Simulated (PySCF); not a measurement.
One of the candidates below gave these computed data.

All candidates are C8H16.

| technique | computed result |
| --- | --- |
| Dipole | 0.15 D [PBE0/pcSseg-1] |
| 13C NMR | chemical shifts (computed TMS as zero) by class: 47.4 (1 C), 38.6 (2 C), 36.8 (2 C), 30.6 (1 C), 25.5 (2 C) ppm [GIAO PBE0/pcSseg-1] |
| 1H NMR | chemical shifts (computed TMS as zero) by class: 1.82 (1 H), 1.66 (2 H), 1.63 (1 H), 1.30 (1 H), 1.21 (2 H), 0.96 (6 H), 0.71 (2 H), 0.44 (1 H) ppm [GIAO PBE0/pcSseg-1] |
| Rotational structure | rotational constants A, B, C: 2.968, 1.620, 1.138 GHz [GFN2-xTB] |

The electronic properties come from PySCF, for the isolated species, density fitting. Levels stand in brackets. Geometry: GFN2-xTB, one conformer, isolated molecule. NMR classes are plain means over equivalent atoms (diastereotopic ones count apart unless rotation or inversion swaps them), as if these changed places fast.

Problem. Which candidate is it?
A. `C[C@@H]1CCC[C@H](C)C1`
B. `C=C(C)CC(C)(C)C`
C. `C=C(CCC)CCC`
D. `CCC1CCCCC1`

Solution. A. It is `C[C@@H]1CCC[C@H](C)C1`. Numbering: `[CH3:1][C@@H:2]1[CH2:3][CH2:4][CH2:5][C@H:6]([CH3:7])[CH2:8]1`. Its formula, C8H16, gives 1 degree of unsaturation: 1 ring and 0 π bonds in the structure found. 8 carbons fall into 5 classes; from least to most shielded: ring CH2 carbon [C8] (47.4 ppm), ring CH2 carbon [C3/C5] (38.6 ppm, 2 C), sp3 CH carbon [C2/C6] (36.8 ppm, 2 C), ring CH2 carbon [C4] (30.6 ppm), methyl carbon [C1/C7] (25.5 ppm, 2 C). Hydrogen classes from least to most shielded: 1 H on a ring CH2 carbon, C4 (1.82 ppm), 2 H on 2 ring CH2 carbons, C3/C5 (1.66 ppm), 1 H on a ring CH2 carbon, C8 (1.63 ppm), 1 H on a ring CH2 carbon, C4 (1.30 ppm), 2 H on 2 sp3 CH carbons, C2/C6 (1.21 ppm), 6 H on 2 methyl carbons, C1/C7 (0.96 ppm), 2 H on 2 ring CH2 carbons, C3/C5 (0.71 ppm), 1 H on a ring CH2 carbon, C8 (0.44 ppm). The optimised geometry has point group Cs and is an asymmetric top.

The others, at the same levels:
- `C=C(C)CC(C)(C)C` fails: it has 6 carbon classes against 5; its computed 13C shifts are 153.0 (1 C), 120.5 (1 C), 52.8 (1 C), 33.6 (1 C), 31.3 (3 C), 29.7 (1 C) ppm, 1H shifts are 5.38 (1 H), 4.91 (1 H), 1.93 (2 H), 1.92 (3 H), 0.97 (9 H) ppm and smallest rotational constant is 1.227 GHz (against 1.138 GHz).
- `CCC1CCCCC1` fails: it has 6 carbon classes against 5; its computed 13C shifts are 43.7 (1 C), 37.1 (2 C), 35.2 (1 C), 31.0 (1 C), 30.8 (2 C), 14.1 (1 C) ppm, 1H shifts are 1.83 (2 H), 1.81 (2 H), 1.75 (1 H), 1.23 (2 H), 1.17 (2 H), 1.13 (1 H), 1.01 (3 H), 0.81 (1 H), 0.74 (2 H) ppm and rotational constant A is 3.868 GHz (against 2.968 GHz).
- `C=C(CCC)CCC` fails: its computed 13C shifts are 158.5 (1 C), 118.7 (1 C), 40.5 (2 C), 24.7 (2 C), 15.9 (2 C) ppm, 1H shifts are 5.07 (2 H), 2.12 (4 H), 1.42 (4 H), 0.96 (6 H) ppm and smallest rotational constant is 0.932 GHz (against 1.138 GHz).

Each candidate is one conformer, not necessarily the lowest. The conformers computed, where there is a choice (atom-mapped SMILES and torsion angles):
- `[CH2:1]=[C:2]([CH3:3])[CH2:4][C:5]([CH3:6])([CH3:7])[CH3:8]`: C1–C2–C4–C5 -84°, C2–C4–C5–C6 64°
- `[CH2:1]=[C:2]([CH2:3][CH2:4][CH3:5])[CH2:6][CH2:7][CH3:8]`: C1–C2–C3–C4 -113°, C2–C3–C4–C5 175°, C1–C2–C6–C7 -117°, C2–C6–C7–C8 60°

The conformers of `C[C@@H]1CCC[C@H](C)C1` and `CCC1CCCCC1` aren't listed.

Time and hardware: 4 timed runs behind this (PBE0/pcSseg-1 NMR shielding; inputs of 24 atoms) took 31 to 72 s of wall time each, on one thread of Arm Neoverse N1 (where recorded). Some hosts were shared with other jobs.
